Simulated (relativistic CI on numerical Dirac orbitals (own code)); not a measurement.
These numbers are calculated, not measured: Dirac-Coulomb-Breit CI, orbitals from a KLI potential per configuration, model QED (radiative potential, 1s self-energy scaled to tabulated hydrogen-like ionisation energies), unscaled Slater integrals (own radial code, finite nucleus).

The strongest absorption lines from the ground level of an ion, among the configurations computed and to levels below about 4620 eV (vacuum wavelength in nm, gf): 0.38054 (0.043), 0.39356 (0.069), 0.53004 (0.088), 0.57806 (0.23), 2.1906 (1.4), 7.8174 (0.18).

(1) Which ion is it?
A. No⁷³⁺
B. Th⁶¹⁺
C. Hs⁷⁹⁺
D. Cm⁶⁷⁺

Results:

(1) D. Cm⁶⁷⁺ has 29 electrons and the ground level 3d10 4s 2S_1/2; the strongest line goes to 3d10 4p 2P°_3/2. The pattern of lines fixes the number of electrons, and along that sequence the line energies rise steadily with the charge (about as its square where n changes within one kind of shell, about linearly where n is kept but much faster in heavy ions where fine structure, which grows about as Z⁴, sets the gap, and irregularly where shells cross), which fixes Z. Configurations outside the model, such as inner-shell arrays, can give stronger lines. At this charge energies of transitions that change n are usually good to better than 1 %, and those within a shell (Δn = 0) to a few per cent.

LS names give the leading component of a level, which can be under half, so a name can repeat, a term be missing and a line seem to break the LS rules.

Run time: the run behind this took 0.58 s on one thread (processor not recorded).
